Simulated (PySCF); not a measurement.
`CN(C)C(=O)CCBr`, C$_{5}$H$_{10}$BrNO

Geometry:
```
atom   x (Å)   y (Å)   z (Å)
  C1  -2.119  -1.202  -0.292
  N2  -1.066  -0.218  -0.417
  C3  -1.474   1.161  -0.546
  C4   0.221  -0.616  -0.316
  O5   0.539  -1.781  -0.163
  C6   1.265   0.490  -0.418
  C7   2.646  -0.106  -0.220
 Br8   4.013   1.274  -0.360
  H9  -1.653  -2.182  -0.213
 H10  -2.765  -1.179  -1.172
 H11  -2.718  -1.014   0.601
 H12  -1.297   1.721   0.377
 H13  -0.946   1.659  -1.361
 H14  -2.539   1.189  -0.764
 H15   1.201   0.961  -1.403
 H16   1.071   1.255   0.338
 H17   2.748  -0.555   0.767
 H18   2.867  -0.853  -0.980
```

Method used: GIAO PW91/pcseg-1 magnetisability, rotational g tensor and spin-rotation constants, non-relativistic, gas phase in PySCF. Geometry: GFN2-xTB.

The calculation is non-relativistic, which matters for the atoms heavier than Zn.

Q: How diamagnetic is it, and how anisotropic?

A: Isotropic -1564 × 10⁻³⁰ J/T², or -94.2 × 10⁻⁶ cm³/mol; principal values -1632, -1617, -1442 × 10⁻³⁰ J/T², anisotropy 183 × 10⁻³⁰ J/T² (root of half the summed squared differences of the principal values). The susceptibility is in cgs units.

Q: Split it along the inertial axes a, b, c into diamagnetic and paramagnetic parts about the centre of mass, with the quadrupole moment.

A: 
```tsv
axis	χ (10⁻⁶ cm³/mol)	diamagnetic (10⁻⁶ cm³/mol)	paramagnetic (10⁻⁶ cm³/mol)	summed x² of all electrons (Å²)	quadrupole Θ (D Å)
a	-96.2	-433.3	337.1	564.3	+6.08
b	-89.0	-2475.2	2386.2	83.0	-5.36
c	-97.4	-2746.2	2648.9	19.1	-0.72
```
Anisotropies 2χaa − χbb − χcc = -6.0 and 2χbb − χaa − χcc = +15.6 × 10⁻⁶ cm³/mol. Θ is traceless in Buckingham's convention.

Q: And the rotational g tensor?

A: 
```tsv
axis	rotational constant (GHz)	g	nuclear part	electronic part
a	4.0569	-0.0284	0.6141	-0.6426
b	0.4689	-0.0034	0.5223	-0.5256
c	0.4249	-0.0019	0.5268	-0.5287
```
Asymmetric top; isotopes 79Br, 12C, 1H, 14N, 16O; no vibrational averaging.

The PySCF run behind this (18 atoms in its input) took 47 s on one thread of Intel Xeon Platinum 8375C, with a peak memory of 0.83 GiB. The host was shared, so the time is rough.
